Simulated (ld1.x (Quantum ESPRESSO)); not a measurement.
## Pseudopotential generation for tungsten (W): TM, LDA (PZ), fully relativistic.

Input for ld1.x (Quantum ESPRESSO) 7.5:

```
&input
   title='W', zed=74., rel=2, dft='PZ', iswitch=3,
   config='[Xe] 4f14 5d4 6s2 6p0', rel_dist='average',
   nld=7, rlderiv=2.65, eminld=-8.0, emaxld=5.0, deld=0.04
 /
 &inputp
   pseudotype=2, tm=.true., lloc=-1, rcloc=1.80,
   nlcc=.true., rcore=0.40,
   file_pseudopw='W.UPF', file_wfcaegen='ae.wfc', file_wfcncgen='nc.wfc', file_beta='beta', file_chi='chi'
 /
4
5S  1  0   2.00   0.00  1.15  1.15  0.0
5P  2  1   6.00   0.00  1.35  1.35  0.0
5D  3  2   4.00   0.00  2.45  2.45  0.0
4F  4  3  14.00   0.00  0.50  0.50  0.0
 &test
   configts(1)='4f14 5s2 5p6 5d4 6s2 6p0'
 /
```

Command:

```bash
ld1.x < W.in > W.out
```

Resulting log (shortened: banner, matrices, multipoles, cross overlaps and the repeated all-electron block are left out):

```
[... start of the log left out ...]

      Wfc   5D  rcut= 2.450  Using Troullier-Martins method

      Wfc   4F  rcut= 0.495  Using Troullier-Martins method

      Wfc   4F  rcut= 0.495  Using Troullier-Martins method

       Warning: n=2, l=0 expected 1 nodes, found 2
       Setting wfc to zero for this iteration
       (This warning will only be printed once per wavefunction)

     ------------------- End of pseudopotential generation -------------------

     Computing logarithmic derivative in   2.65702

       Warning: n=4, l=3 expected 0 nodes, found 1
       Setting wfc to zero for this iteration
       (This warning will only be printed once per wavefunction)

       Warning: n=1, l=0 expected 0 nodes, found 1
       Setting wfc to zero for this iteration
       (This warning will only be printed once per wavefunction)

       Warning: n=2, l=1 expected 0 nodes, found 1
       Setting wfc to zero for this iteration
       (This warning will only be printed once per wavefunction)

     [... 2 repeated lines left out ...]
       (This warning will only be printed once per wavefunction)

 %%%%%%%%%%%%%%%%%%%%%%%%%%%%%%%%%%%%%%%%%%%%%%%%%%%%%%%%%%%%%%%%%%%%%%%%%%%%%%
     Error in routine run_pseudo (1):
     Errors in PS-KS equation
 %%%%%%%%%%%%%%%%%%%%%%%%%%%%%%%%%%%%%%%%%%%%%%%%%%%%%%%%%%%%%%%%%%%%%%%%%%%%%%

     stopping ...
```

The run stopped because the pseudo-atom solver did not find the valence states with the expected number of nodes, which is the usual sign of a ghost state.

The run took about 2.2 s on one core of a shared server CPU.
